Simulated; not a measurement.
Reactions of `CB(S)C(N)F`.

Calculated with an electronic-structure code (gas phase, PBE0-D4/def2-TZVP geometries, no zero-point term in ΔE). CBS: MP2 limit from def2 TZ/QZ plus the TZ coupled-cluster correction, frozen cores. This one scheme is used for every species, atoms too. No spin–orbit coupling; open shells (•) take unrestricted orbitals. Spin–orbit coupling would lower the free atoms: a little for B, C, F, S. For Ge outer-core shells are correlated without core-valence functions, so the limit isn't a true one: a few kJ/mol of doubt a bond, and 10 to 20 or more in all where bonds break to atoms. Scalar relativity is left out up to krypton. One conformer a species, not always the lowest.

| reaction | MP2/CBS(def2) (kcal/mol) |
| --- | --- |
| `CB(S)C(N)F` + `O[SiH](F)C[SiH3]` → `CB(S)C[SiH3]` + `N[C@@H](F)[Si@@H](O)F` | 2.8 |
| `CB(S)C(N)F` + CH₃OH → `COB(C)S` + `NCF` | -32.2 |
| `CB(S)C(N)F` + CH₃SH → `CSC(N)F` + `CBS` | 6.4 |
| `CB(S)C(N)F` + H–F → `CB(F)C(N)F` + H₂S | -7.8 |
| `CB(S)C(N)F` → B• + 2 C• + F• + 7 H• + N• + S• | 1185.2 |
| `CB(S)C(N)F` + `[F][Ge]([Cl])([Cl])[Cl]` → `CB(F)C(N)F` + `[SH][Ge]([Cl])([Cl])[Cl]` | -9.3 |
| `CB(S)C(N)F` + `O[SiH](F)CCl` → `CB(S)CCl` + `N[C@@H](F)[Si@@H](O)F` | 1.3 |
| `CB(S)C(N)F` + `O[SiH3]` → `NC(F)O[SiH3]` + `CBS` | 9.2 |
| `CB(S)C(N)F` + `C=C[O][AlH][OH]` → `C=COB(C)S` + `N[CH](F)[AlH][OH]` | 12.8 |
| `CB(S)C(N)F` + H₂S → `CB(S)S` + `NCF` | -19.9 |

(1) Give the CCSD(T)/CBS values in the same order. (Best estimate.)

Largest T1 diagnostic: 0.014, for B•.

## Answers

(1) The calculation gave: 3.2, -31.8, 7.0, -9.9, 1164.4, -9.3, 1.8, 8.0, 12.0, -18.3 kcal/mol.

Wall times of runs on species here (2 to 14 atoms): PBE0-D4/def2-TZVP relaxation (23 runs), 0.6 s to 3.4 min each on 2 to 4 threads, plus one NVIDIA H100 GPU for one of the runs; PBE0-D4/def2-TZVP vibrational analysis (12 runs), 1.2 s to 2.1 min each on 2 to 4 threads. They ran on various AMD EPYC, Arm Neoverse and Intel Xeon processors (where recorded). Some hosts and some GPUs were shared with other jobs. The program was a development build.
